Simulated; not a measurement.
Z-matrix (Å, degrees):
```
C
C 1 1.523
H 1 1.093 2 111.5
H 1 1.093 2 111.6 3 119.7
H 1 1.094 2 111.6 3 -120.3
Sn 2 2.154 1 112.4 3 -57.1
H 2 1.094 1 111.2 3 -178.5
H 2 1.094 1 111.1 3 63.0
C 6 2.144 2 115.2 1 -56.5
C 6 2.154 2 113.6 1 171.1
O 6 1.989 2 105.5 1 53.9
C 9 1.523 6 112.1 2 172.8
H 9 1.093 6 106.8 2 51.1
H 9 1.094 6 108.6 2 -63.8
C 10 1.523 6 112.9 2 73.9
H 10 1.093 6 107.9 2 -49.1
H 10 1.093 6 106.9 2 -163.6
C 11 1.397 6 119.7 2 59.5
H 12 1.092 9 111.3 6 -57.6
H 12 1.094 9 111.7 6 62.3
H 12 1.094 9 111.5 6 -177.8
H 15 1.094 10 111.7 6 179.3
H 15 1.094 10 111.8 6 59.4
H 15 1.094 10 111.9 6 -60.8
H 18 1.101 11 112.9 6 62.3
H 18 1.102 11 112.9 6 -59.6
H 18 1.096 11 109.0 6 -178.6
```

Total charge 0; spin multiplicity 1. Sn: def2 effective core potential.

Problem. List the r2SCAN/def2-TZVPP orbital energies in eV. (Estimate.)

Solution. Computed: Occupied: -514.64, -273.69, -272.99, -272.96, -272.95, -272.93, -272.84, -272.78, -136.33, -91.20, -91.12, -91.11, -26.32, -25.62, -25.60, -25.52, -25.51, -24.51, -19.73, -19.53, -19.45, -16.68, -15.93, -15.67, -15.59, -12.21, -11.36, -11.23, -11.15, -10.73, -10.72, -10.52, -10.40, -10.08, -9.53, -9.38, -9.28, -8.83, -8.75, -8.64, -8.56, -6.62, -6.53, -6.17, -5.64. Lowest empty: -0.02, 0.23, 0.84, 0.96, 1.52, 1.83, 2.35, 2.43.
